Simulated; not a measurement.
Calculated with an electronic-structure code (gas phase, PBE0-D4/def2-TZVP geometries, no zero-point term in ΔE). CCSD(T)/CBS is the MP2 limit (def2-TZVPP, def2-QZVPP) plus CCSD(T) − MP2 in def2-TZVPP, frozen cores. Functionals use def2-TZVPP. B3LYP here is the variant with VWN-RPA as its local correlation; programs differ in this. For Br outer-core shells are correlated without core-valence functions, which leaves a few kJ/mol of doubt a bond. Scalar relativity is left out up to krypton. Each species was taken in one conformer, which may not be the lowest.

`F[SiH2]N[SiH2]Cl` + `C[SiH2]Br` → `Cl[SiH2]Br` + `C[SiH2]N[SiH2]F`  (redistribution)

```tsv
level	ΔE (kJ/mol)	difference from CCSD(T)/CBS
PBE-D4	14.2	-1.2
r2SCAN-D4	15.4	0.0
PBE0-D4	15.4	0.0
B3LYP-D4	15.2	-0.2
ωB97X-V	15.8	0.4
ωB97M-V	15.6	0.2
B2PLYP	15.8	0.4
PBE	14.4	-1.0
r2SCAN	15.5	0.1
PBE0	15.4	0.0
B3LYP	15.4	0.0
HF/def2-TZVPP	18.6	3.2
MP2/def2-TZVPP	16.2	0.8
SCS-MP2/def2-TZVPP	16.2	0.8
CCSD/def2-TZVPP	16.4	1.0
CCSD(T)/def2-TZVPP	16.1	0.7
HF/def2-QZVPP	18.5	3.1
MP2/def2-QZVPP	15.8	0.4
SCS-MP2/def2-QZVPP	15.9	0.5
HF/CBS(def2)	18.4	3.0
MP2/CBS(def2)	15.6	0.2
CCSD/CBS(def2)	15.7	0.3
CCSD(T)/CBS	15.4	0
```

Largest T1 diagnostic among the species: 0.011.

CCSD(T)/CBS has its own doubt, a few kJ/mol and more with outer-core shells, so smaller differences from it don't rank the levels.

Wall times of runs on species here (5 to 13 atoms): PBE-D4/def2-TZVPP single point (4 runs), 1.1 to 3.3 s each; r2SCAN-D4/def2-TZVPP single point (4 runs), 1.9 to 6.5 s each; MP2/def2-QZVPP single point (4 runs), 8 to 31 s each; CCSD(T)/def2-TZVPP single point (4 runs), 11 s to 4.8 min each. They ran on 2 to 4 threads of Arm Neoverse V1 (where recorded). Some hosts were shared, so the times are rough. The program was a development build.
